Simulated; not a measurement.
Series: H-ended Si [110] rods of face-fused adamantane cages. Gas-phase values, no solvent. Each species was relaxed from one start; no search for lower structures was made at this level. All members: neutral, multiplicity 1. Level: PBE-D3(BJ)/def2-SVP.  The ionisation energy is E(N − 1 electrons) − E(N electrons) at the parent's geometry.

```json
[
 {"species": "Si30H36 rod of 6 cages", "n (atoms other than H)": "30", "1/n": "0.0333", "vertical ionisation energy (Delta-SCF) (eV)": "7.00"},
 {"species": "Si22H28 rod of 4 cages", "n (atoms other than H)": "22", "1/n": "0.0455", "vertical ionisation energy (Delta-SCF) (eV)": "withheld"},
 {"species": "Si18H24 rod of 3 cages", "n (atoms other than H)": "18", "1/n": "0.0556", "vertical ionisation energy (Delta-SCF) (eV)": "7.68"},
 {"species": "Si14H20 rod of 2 cages", "n (atoms other than H)": "14", "1/n": "0.0714", "vertical ionisation energy (Delta-SCF) (eV)": "7.99"},
 {"species": "Si10H16 rod of 1 cage", "n (atoms other than H)": "10", "1/n": "0.1000", "vertical ionisation energy (Delta-SCF) (eV)": "8.60"}
]
```

Problem. Fit vertical ionisation energy (Delta-SCF) = a + b·x to the 4 complete rows by least squares, with x = 1/n. Give a, b and the rms residual, and predict the withheld value.

Solution. Means of the 4 rows: x̄ = 0.065075, ȳ = 7.8175 eV. Σ(x − x̄)² = 0.0023592 and Σ(x − x̄)(y − ȳ) = 0.055699, so b = 23.609 and a = ȳ − b·x̄ = 6.281 eV. The rms residual is 0.060 eV. At x = 0.0455 the line gives 7.36 eV. The run for Si22H28 rod of 4 cages gave 7.39 eV, so the line is off by 0.03 eV, within twice the rms residual.

Codes: unnamed code.
